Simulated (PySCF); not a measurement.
Compound: Os(C5H4Me)(CO)2(GeMe3), C11H16GeO2Os (singlet state).
Bonds: Os1–C2, Os1–C4, Os1–C5, Os1–C6, Os1–C7, Os1–C15, Os1–C17, Os1–Ge19, C2–C3, C2–C4, C2–C7, C4–C5, C5–C6, C6–C7, C15–O16, C17–O18, Ge19–C20, Ge19–C21, Ge19–C22. Hydrogens: H8, H9, H10 on C3; H11 on C4; H12 on C5; H13 on C6; H14 on C7; H23, H24, H25 on C20; H26, H27, H28 on C21; H29, H30, H31 on C22.

A GFN2-xTB structure with every atom displaced at random (by about 0.03 Å) was refined with PBE0-D3(BJ)/def2-SVP geometry optimisation, gas phase, def2 core potentials past Kr (PySCF). Values at the start:

```tsv
coordinate	start
Os1–C4	2.323 Å
Os1–C5	2.252 Å
Os1–C7	2.232 Å
Os1–C15	1.821 Å
Os1–Ge19	2.479 Å
C2–C3	1.463 Å
C2–C4	1.314 Å
C2–C7	1.419 Å
C3–H8	1.169 Å
C4–C5	1.508 Å
C4–H11	1.122 Å
C5–C6	1.390 Å
C5–H12	1.063 Å
C6–C7	1.447 Å
Ge19–C20	2.061 Å
C20–H23	1.093 Å
C2–Os1–C15	107.5°
C2–Os1–C17	119.9°
C4–Os1–C17	97.4°
C4–Os1–Ge19	136.3°
C5–Os1–Ge19	98.1°
C6–Os1–C17	139.0°
C7–Os1–C17	155.7°
C7–Os1–Ge19	112.3°
C2–Os1–C5–C4	33°
C2–Os1–Ge19–C20	69°
C4–Os1–C2–C3	-120°
```

How do these coordinates change at the PBE0-D3(BJ)/def2-SVP level?

| coordinate | PBE0-D3(BJ)/def2-SVP (Å or °) | change |
| --- | --- | --- |
| C2–C4 | 1.423 | +0.109 |
| Ge19–C20 | 1.968 | -0.093 |
| C4–C5 | 1.436 | -0.072 |
| C3–H8 | 1.099 | -0.070 |
| Os1–C7 | 2.283 | +0.051 |
| Os1–C15 | 1.867 | +0.046 |
| Os1–C5 | 2.288 | +0.036 |
| C4–H11 | 1.089 | -0.033 |
| C5–C6 | 1.422 | +0.032 |
| Os1–Ge19 | 2.511 | +0.032 |
| C2–C3 | 1.493 | +0.030 |
| Os1–C4 | 2.297 | -0.026 |
| C5–H12 | 1.088 | +0.025 |
| C6–C7 | 1.426 | -0.021 |
| C2–C7 | 1.439 | +0.020 |
| C20–H23 | 1.102 | +0.009 |
| C2–Os1–C17 | 134.1 | +14.2 |
| C5–Os1–Ge19 | 107.8 | +9.7 |
| C7–Os1–Ge19 | 103.5 | -8.8 |
| C7–Os1–C17 | 163.6 | +7.9 |
| C4–Os1–Ge19 | 144.1 | +7.8 |
| C4–Os1–C17 | 104.7 | +7.3 |
| C2–Os1–C15 | 100.6 | -6.9 |
| C6–Os1–C17 | 132.3 | -6.7 |
| C2–Os1–Ge19–C20 | 95 | +26 |
| C2–Os1–C5–C4 | 37 | +4 |
| C4–Os1–C2–C3 | -122 | -2 |

The energy falls by 43.6 kcal/mol over 30 energy and gradient evaluations, the largest force component goes from 0.1459 to 2.1e-04 Eh/bohr, and the atoms move by 0.347 Å rms after alignment. The bond that changes most is C2–C4 (ends: carbon bonded to 3 C and Os; carbon bonded to 2 C, Os and H), which lengthens by 0.109 Å. Bonds longer at the end by more than 0.005 Å: 20 of 35; shorter: 10. Among the dihedrals that turn most is Ge19–Os1–C4–H11, from -99° to -130°. Rotational constants go from 628.1, 344.6, 316.7 to 624.0, 346.7, 331.3 MHz.

The run used 326 basis functions and 229 SCF cycles in all. The run took 88 min wall, 2.9 h CPU on Intel Xeon at 2.50 GHz, 2 threads, no GPU (shared host), and the process peaked at 3.5 GiB of memory.

Whether it is a minimum is left open (no frequencies).
